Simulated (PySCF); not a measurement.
Telling isomers of C6H9PSi apart by NMR

Method: structure optimised with GFN2-xTB, PBE0/pcSseg-1 with gauge-including orbitals, in PySCF 2.14 (rapidly exchanging positions averaged, one computed conformer, no solvent model, non-relativistic).

δ = σ(ref) − σ, references computed at the same level: 1H (σ = 31.72 ppm) and 13C (σ = 186.93 ppm) against TMS. Splittings of carbon signals by F and P are missing where no couplings were computed. Where no couplings were computed, multiplicities follow the n + 1 count of equivalent neighbours, and m marks all less simple cases (inequivalent or close neighbours, rings, F or P nearby). Shifts are as computed. Against solution values, carbons near 30 ppm lie about +3 ppm off and those near 130 ppm about +5 ppm. Of 1211 compounds with measured shifts, 218 miss one by over three times the rms of a fit or turn the order of signals round; such compounds aren't used in these exercises.

(1) Tabulate the signals of `Cc1cpcc([SiH3])c1`, `Cc1cccc([SiH3])p1`, `[SiH3]Pc1ccccc1`, `Cc1cc([SiH3])ccp1` and their relative energies.

(2) What is the quickest way to tell Cc1cpcc([SiH3])c1 from Cc1cccc([SiH3])p1?

(3) What is the quickest way to tell [SiH3]Pc1ccccc1 from Cc1cc([SiH3])ccp1?

(4) What is the quickest way to tell Cc1cccc([SiH3])p1 from [SiH3]Pc1ccccc1?

Answers

(1) 
```json
{"SMILES": "Cc1cpcc([SiH3])c1", "carbon types": "2×C 3×CH 1×CH3", "δC": "170.0, 165.5, 146.0, 141.7, 141.5, 28.6", "δH": "9.29 (m, 1H), 9.03 (m, 1H), 7.82 (m, 1H), 4.62 (s, 3H), 2.68 (s, 3H)", "E rel. (kcal/mol)": "6.5"}
{"SMILES": "Cc1cccc([SiH3])p1", "carbon types": "2×C 3×CH 1×CH3", "δC": "181.7, 171.4, 143.1, 139.3, 133.2, 27.7", "δH": "8.28 (m, 1H), 8.04 (m, 1H), 7.73 (m, 1H), 4.76 (m, 3H), 2.93 (m, 3H)", "E rel. (kcal/mol)": "5.4"}
{"SMILES": "[SiH3]Pc1ccccc1", "carbon types": "1×C 5×CH", "δC": "140.1, 138.0, 134.3, 132.2", "δH": "7.73 (m, 2H), 7.54 (m, 2H), 7.45 (m, 1H), 4.04 (m, 3H), 3.39 (m, 1H)", "E rel. (kcal/mol)": "0.0"}
{"SMILES": "Cc1cc([SiH3])ccp1", "carbon types": "2×C 3×CH 1×CH3", "δC": "178.9, 164.4, 145.9, 142.0, 136.7, 27.9", "δH": "9.09 (m, 1H), 8.31 (m, 1H), 8.18 (m, 1H), 4.63 (s, 3H), 2.93 (m, 3H)", "E rel. (kcal/mol)": "6.9"}
```

Energies are electronic energies at PBE0/pcSseg-1 on these geometries, without zero-point or thermal terms, each for the one conformer computed, which needn't be the lowest.

(2) Both give the same number of carbon signals, with the same numbers of each carbon type, so the positions decide. The first has a substituted aromatic carbon (C) at 141.7 ppm, the second a substituted aromatic carbon (C) at 181.7 ppm. Their most deshielded carbons lie at 170.0 and 181.7 ppm. In the proton spectra the most deshielded non-exchanging signals are 9.29 (m, 1H) and 8.28 (m, 1H).

(3) Count the carbon signals: 4 against 6. The first has an aromatic CH at 132.2 ppm, the second a methyl carbon on an aromatic ring (CH3) at 27.9 ppm. Their most deshielded carbons lie at 140.1 and 178.9 ppm. In the proton spectra the most deshielded non-exchanging signals are 7.73 (m, 2H) and 9.09 (m, 1H).

(4) Count the carbon signals: 6 against 4. The first has a methyl carbon on an aromatic ring (CH3) at 27.7 ppm, the second a substituted aromatic carbon (C) at 140.1 ppm. Their most deshielded carbons lie at 181.7 and 140.1 ppm. In the proton spectra the most deshielded non-exchanging signals are 8.28 (m, 1H) and 7.73 (m, 2H).

Cost: 4 timed runs behind this (PBE0/pcSseg-1 NMR shielding; inputs of 17 atoms) needed 26 to 94 s of wall time each, on one thread of Arm Neoverse V1 or Arm Neoverse V2 (where recorded). Some hosts were shared, so the times are rough.
